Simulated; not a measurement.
`C/[C]([GeH3])=C\F` + `C=C(O)S` → `O/C(S)=[CH]\[GeH3]` + `C/C=C\F`  (formal exchange of groups at a Ge–C bond)

Isolated molecules relaxed with PBE0-D4/def2-TZVP; ΔE leaves out vibrations. CCSD(T)/CBS adds triple-zeta CCSD(T) − MP2 to the extrapolated MP2 energy (def2 sets, frozen cores). Double bonds are as drawn, so ΔE can hold a change between cis and trans. DFT in def2-TZVPP. For Ge outer-core shells are correlated without core-valence functions, which leaves a few kJ/mol of doubt a bond. Scalar relativity is left out up to krypton. One conformer a species, not always the lowest.

```csv
level,ΔE (eV)
PBE0-D4,-0.08
ωB97X-V,-0.06
ωB97M-V,-0.05
HF/def2-TZVPP,-0.07
```

What does CCSD(T)/CBS give? (Best estimate.)

The program gave: -0.04 eV. The listed levels differ from it by -0.04, -0.02, -0.01, -0.03 eV.

Largest T1 diagnostic among the species: 0.013.

CCSD(T)/CBS has its own doubt, a few kJ/mol and more with outer-core shells, so smaller differences from it don't rank the levels.

Wall-clock times of runs on species here (8 to 12 atoms): PBE0-D4/def2-TZVPP single point (4 runs), 2.6 to 4.2 s each; PBE0-D4/def2-TZVP vibrational analysis (2 runs), 1.7 to 4.5 min each. They ran on 2 to 4 threads of Arm Neoverse V1 (where recorded). Some hosts were shared with other jobs. The program was a development build.
